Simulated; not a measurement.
Reaction (cleavage of the Zn–Ga bond): `[F][Zn][GaH2]` + silanol → `[F][Zn][O][SiH3]` + `[GaH3]`

Isolated molecules relaxed with PBE0-D4/def2-TZVP; ΔE leaves out vibrations. CCSD(T)/CBS adds triple-zeta CCSD(T) − MP2 to the extrapolated MP2 energy (def2 sets, frozen cores). DFT in def2-TZVPP. B3LYP here is the variant with VWN-RPA as its local correlation; programs differ in this. HSE06 is defined as in plane-wave codes. For Ga outer-core shells are correlated without core-valence functions, which leaves a few kJ/mol of doubt a bond. Scalar relativity is left out up to krypton. Each species was taken in one conformer, which may not be the lowest.

`[F][Zn][GaH2]`:

Cartesian coordinates in Å:
```
F 1.605 -2.630 0.803
Zn 0.714 -1.169 0.357
Ga -0.501 0.820 -0.251
H -0.628 1.264 -1.754
H -1.190 1.715 0.844
```

`O[SiH3]`:

Z-matrix (Å, degrees):
```
Si
O 1 1.648
H 1 1.489 2 111.7
H 1 1.489 2 111.7 3 120.9
H 1 1.481 2 105.9 3 -119.6
H 2 0.957 1 117.9 3 -60.5
```

`[F][Zn][O][SiH3]`:

```xyz
7

F    -3.013   -2.197    0.028
Zn   -1.467   -1.412    0.062
O     0.122   -0.690    0.109
Si    0.899    0.735   -0.020
H     2.356    0.503    0.151
H     0.663    1.362   -1.352
H     0.440    1.698    1.022
```

`[GaH3]`:

Cartesian coordinates in Å:
```
Ga 0.000 0.000 0.001
H -1.035 -1.058 -0.520
H -0.119 1.498 -0.448
H 1.153 -0.440 0.967
```

```json
{"level": "PBE-D4", "ΔE (kcal/mol)": "8.5", "difference from CCSD(T)/CBS": "4.9"}
{"level": "revPBE-D4", "ΔE (kcal/mol)": "7.7", "difference from CCSD(T)/CBS": "4.1"}
{"level": "BLYP-D4", "ΔE (kcal/mol)": "6.8", "difference from CCSD(T)/CBS": "3.2"}
{"level": "r2SCAN-D4", "ΔE (kcal/mol)": "5.1", "difference from CCSD(T)/CBS": "1.5"}
{"level": "B97M-V", "ΔE (kcal/mol)": "2.4", "difference from CCSD(T)/CBS": "-1.2"}
{"level": "PBE0-D4", "ΔE (kcal/mol)": "7.1", "difference from CCSD(T)/CBS": "3.5"}
{"level": "B3LYP-D4", "ΔE (kcal/mol)": "6.0", "difference from CCSD(T)/CBS": "2.4"}
{"level": "r2SCAN0-D4", "ΔE (kcal/mol)": "5.0", "difference from CCSD(T)/CBS": "1.4"}
{"level": "HSE06-D4", "ΔE (kcal/mol)": "7.1", "difference from CCSD(T)/CBS": "3.5"}
{"level": "BHLYP-D4", "ΔE (kcal/mol)": "4.3", "difference from CCSD(T)/CBS": "0.7"}
{"level": "CAM-B3LYP-D4", "ΔE (kcal/mol)": "3.8", "difference from CCSD(T)/CBS": "0.2"}
{"level": "ωB97X-V", "ΔE (kcal/mol)": "3.1", "difference from CCSD(T)/CBS": "-0.5"}
{"level": "ωB97M-V", "ΔE (kcal/mol)": "5.3", "difference from CCSD(T)/CBS": "1.7"}
{"level": "B2PLYP", "ΔE (kcal/mol)": "4.0", "difference from CCSD(T)/CBS": "0.4"}
{"level": "PBE-QIDH", "ΔE (kcal/mol)": "3.6", "difference from CCSD(T)/CBS": "0.0"}
{"level": "PBE", "ΔE (kcal/mol)": "8.9", "difference from CCSD(T)/CBS": "5.3"}
{"level": "revPBE", "ΔE (kcal/mol)": "8.9", "difference from CCSD(T)/CBS": "5.3"}
{"level": "BLYP", "ΔE (kcal/mol)": "7.7", "difference from CCSD(T)/CBS": "4.1"}
{"level": "PBE0", "ΔE (kcal/mol)": "7.4", "difference from CCSD(T)/CBS": "3.8"}
{"level": "B3LYP", "ΔE (kcal/mol)": "6.6", "difference from CCSD(T)/CBS": "3.0"}
{"level": "r2SCANh", "ΔE (kcal/mol)": "5.2", "difference from CCSD(T)/CBS": "1.6"}
{"level": "r2SCAN0", "ΔE (kcal/mol)": "5.1", "difference from CCSD(T)/CBS": "1.5"}
{"level": "HSE06", "ΔE (kcal/mol)": "7.4", "difference from CCSD(T)/CBS": "3.8"}
{"level": "BHLYP", "ΔE (kcal/mol)": "4.6", "difference from CCSD(T)/CBS": "1.0"}
{"level": "CAM-B3LYP", "ΔE (kcal/mol)": "4.1", "difference from CCSD(T)/CBS": "0.5"}
{"level": "LC-ωPBE", "ΔE (kcal/mol)": "2.9", "difference from CCSD(T)/CBS": "-0.7"}
{"level": "RPA@PBE/def2-TZVPP", "ΔE (kcal/mol)": "0.7", "difference from CCSD(T)/CBS": "-2.9"}
{"level": "HF/def2-SVP", "ΔE (kcal/mol)": "-1.0", "difference from CCSD(T)/CBS": "-4.6"}
{"level": "MP2/def2-SVP", "ΔE (kcal/mol)": "-1.8", "difference from CCSD(T)/CBS": "-5.4"}
{"level": "CCSD/def2-SVP", "ΔE (kcal/mol)": "-0.7", "difference from CCSD(T)/CBS": "-4.3"}
{"level": "CCSD(T)/def2-SVP", "ΔE (kcal/mol)": "-0.3", "difference from CCSD(T)/CBS": "-3.9"}
{"level": "HF/def2-TZVPP", "ΔE (kcal/mol)": "0.6", "difference from CCSD(T)/CBS": "-3.0"}
{"level": "SCS-MP2/def2-TZVPP", "ΔE (kcal/mol)": "0.3", "difference from CCSD(T)/CBS": "-3.3"}
{"level": "CCSD(T)/def2-TZVPP", "ΔE (kcal/mol)": "2.0", "difference from CCSD(T)/CBS": "-1.6"}
{"level": "HF/def2-QZVPP", "ΔE (kcal/mol)": "-0.7", "difference from CCSD(T)/CBS": "-4.3"}
{"level": "MP2/def2-QZVPP", "ΔE (kcal/mol)": "1.6", "difference from CCSD(T)/CBS": "-2.0"}
{"level": "SCS-MP2/def2-QZVPP", "ΔE (kcal/mol)": "0.6", "difference from CCSD(T)/CBS": "-3.0"}
{"level": "HF/CBS(def2)", "ΔE (kcal/mol)": "-0.9", "difference from CCSD(T)/CBS": "-4.5"}
{"level": "MP2/CBS(def2)", "ΔE (kcal/mol)": "2.7", "difference from CCSD(T)/CBS": "-0.9"}
{"level": "CCSD/CBS(def2)", "ΔE (kcal/mol)": "3.4", "difference from CCSD(T)/CBS": "-0.2"}
{"level": "CCSD(T)/CBS", "ΔE (kcal/mol)": "3.6", "difference from CCSD(T)/CBS": "0"}
```

Q: What do rigid-rotor, harmonic-oscillator terms from PBE0-D4/def2-TZVP frequencies (298.15 K, 1 bar) make of the CCSD(T)/CBS value? (Estimate.)

A: the program gave: ΔZPE = -2.4 kcal/mol, ΔH = +1.2 kcal/mol, ΔS = -5 J/(mol·K), ΔG = +1.6 kcal/mol. Modes under 50 cm⁻¹ make the entropy rough.

Largest T1 diagnostic among the species: 0.017.

From PBE to PBE0 (25 % exact exchange), in def2-TZVPP and without D4, ΔE moves by −1.5 kcal/mol. At CCSD(T), def2-SVP lies −3.9 kcal/mol from the extrapolated value and def2-TZVPP −1.6 kcal/mol.

Wall-clock times of runs on species here (4 to 7 atoms): CCSD(T)/def2-SVP single point (2 runs), 0.4 to 0.65 s each on 2 threads; PBE-D4/def2-TZVPP single point (4 runs), 0.8 to 2.2 s each on 2 to 4 threads; LC-wPBE/def2-TZVPP single point (2 runs), 2 to 2.3 s each on 2 to 4 threads; r2SCAN0-D4/def2-TZVPP single point (4 runs), 1.4 to 5.5 s each on 2 to 4 threads; B97M-V/def2-TZVPP single point (4 runs), 2.4 to 8 s each on 2 to 4 threads; PBE0-D4/def2-TZVP vibrational analysis (4 runs), 14 to 75 s each on 2 to 4 threads. The processor was Arm Neoverse V2 (where recorded). Some hosts were shared, and the program was a development build.
